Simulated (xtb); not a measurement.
xtb input:

```bash
xtb mol.xyz --gfn 2 --sp --chrg -1 --uhf 1
```
mol.xyz:
```
3

Al     0.17390465     0.26316123    -0.79189867
O     -0.41373852     1.78565541    -0.95206785
Cl     0.06171458    -1.04154937     1.05360150
```

Task: What final total energy does it print?

Result: -9.95948 Eh (GFN2-xTB).
